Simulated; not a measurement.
The gradient vanishes at this geometry of [HfCl3(OH)]+ (point group Cs).

```xyz
6

Hf     0.3226     0.0544    -0.0851
Cl     2.0221     1.3633    -0.8758
Cl     0.8354    -1.4074     1.7753
Cl     0.3127    -2.2678    -0.7697
O     -1.3389     0.8746    -0.0204
H     -2.1539     1.3830    -0.0243
```
Charge +1, spin multiplicity 2.

Q: A frequency calculation with PBE0/def2-TZVP with def2 ECPs, unrestricted as run follows. What does it show?

A: Minimum. Vibrational wavenumbers (cm⁻¹): 55, 82, 92, 139, 160, 278, 354, 372, 426, 481, 793, 3896. No other multiplicity that converged ends lower. At this point <S²> = 0.76. Spin–orbit coupling is left out, which matters for heavy atoms.
